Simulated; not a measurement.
Q: Species: Fr+. Configuration: [Rn]. Calculated with a radial shooting solver on a logarithmic mesh with Libxc functionals: scalar-relativistic Kohn-Sham, r2SCAN, spin-polarised, spherical densities, finite nucleus; meta-GGA in the generalised Kohn-Sham scheme; Fermi nuclear charge, rms radius 5.6951 fm. Some entries of the table are withheld. Estimate them.

| orbital | occ. | eigenvalue (hartree) | <r^2> (bohr^2) |
|---|---|---|---|
| 1s | 2 | (1) | 0.0003057 |
| 2s | 2 | -683.3393 | 0.004599 |
| 2p | 6 | -577.7773 | 0.004006 |
| 3s | 2 | (2) | 0.02944 |
| 3p | 6 | -139.3336 | 0.03100 |
| 3d | 10 | -111.0623 | 0.02577 |
| 4s | 2 | -41.37747 | 0.1382 |
| 4p | 6 | -31.56242 | 0.1594 |
| 4d | 10 | (3) | (4) |
| 4f | 14 | -9.26013 | 0.1865 |
| 5s | 2 | -8.47807 | 0.6322 |
| 5p | 6 | -5.58412 | 0.8086 |
| 5d | 10 | -2.35754 | (5) |
| 6s | 2 | -1.26674 | 3.533 |
| 6p | 6 | -0.65472 | 5.612 |

A: 
(1) 1s eigenvalue (hartree): -3727.612
(2) 3s eigenvalue (hartree): -169.2027
(3) 4d eigenvalue (hartree): -20.85846
(4) 4d <r^2> (bohr^2): 0.1763
(5) 5d <r^2> (bohr^2): 1.223

The calculation behind this took 0.25 s of wall time on one thread (processor not recorded).
